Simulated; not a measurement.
Calculated with an electronic-structure code (gas phase, PBE0-D4/def2-TZVP geometries, no zero-point term in ΔE). CCSD(T)/CBS adds triple-zeta CCSD(T) − MP2 to the extrapolated MP2 energy (def2 sets, frozen cores). def2 core potentials past Kr. For In outer-core shells are correlated without core-valence functions, which leaves a few kJ/mol of doubt a bond. Each species was taken in one conformer, which may not be the lowest.

Consider the redistribution: `N#[C][In]([F])[Cl]` + `CC([SiH3])BCl` → `N#[C][In]([Cl])[Cl]` + `CC([SiH3])BF`.

```json
{"species": "`N#[C][In]([F])[Cl]`", "CCSD(T)/CBS(def2) energy (Eh)": "-842.19796"}
{"species": "`CC([SiH3])BCl`", "CCSD(T)/CBS(def2) energy (Eh)": "-854.61117"}
{"species": "`N#[C][In]([Cl])[Cl]`", "CCSD(T)/CBS(def2) energy (Eh)": "-1202.20735"}
{"species": "`CC([SiH3])BF`", "CCSD(T)/CBS(def2) energy (Eh)": "-494.64125"}
```

**Question.** Work out ΔE.

**Answer.** ΔE = (-1202.20735) + (-494.64125) − (-842.19796) − (-854.61117) = -0.03947 Eh = -103.6 kJ/mol.

Largest T1 diagnostic among the species: 0.016.

From PBE to PBE0 (25 % exact exchange), in def2-TZVPP and without D4, ΔE moves by −9.1 kJ/mol. The D4 term adds +3.1 kJ/mol with B3LYP and +1.6 kJ/mol with PBE0; it sums over pairs of atoms, weighted by their polarisabilities, and B3LYP, whose exchange is more repulsive, gets the larger term.

B3LYP here is the variant with VWN-RPA as its local correlation; programs differ in this.

Wall times of runs on species here (5 to 13 atoms): PBE0-D4/def2-TZVPP single point (4 runs), 2.4 to 5.5 s each; PBE0-D4/def2-TZVP relaxation (4 runs), 25 to 50 s each; CCSD(T)/def2-TZVPP single point (4 runs), 64 s to 3.2 min each; PBE0-D4/def2-TZVP vibrational analysis (3 runs), 2.3 to 3.9 min each. They ran on 2 to 4 threads of Intel Xeon 6975P-C or Intel Xeon Platinum 8259CL (where recorded). Some hosts were shared, and the program was a development build.
